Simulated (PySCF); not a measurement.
Electron correlation in I (iodine, neutral)

[Kr] 4d10 5s1 5p6, 2S determinant (an excited configuration). All numbers are calculated (PySCF 2.14, the spin-free X2C one-electron Hamiltonian (Gaussian nucleus), in aug-cc-pVQZ-DK3 (9s8p6d3f2g, 102 functions)). Frozen: [Kr] 4d10; 7 electrons correlated.

```json
{"level": "CCSD", "correlation energy (mhartree)": "-262.12"}
{"level": "(T)", "correlation energy (mhartree)": "-53.86"}
{"level": "CCSD(T)", "correlation energy (mhartree)": "-315.98"}
```

Diagnostics: T1 = 0.028, D1 = 0.0502, largest double amplitude 0.283.

A double-excitation amplitude exceeds 0.15, a sign of near-degeneracy.

Cost of the coupled-cluster step: roughly 24 core-seconds, for 7 correlated electrons.
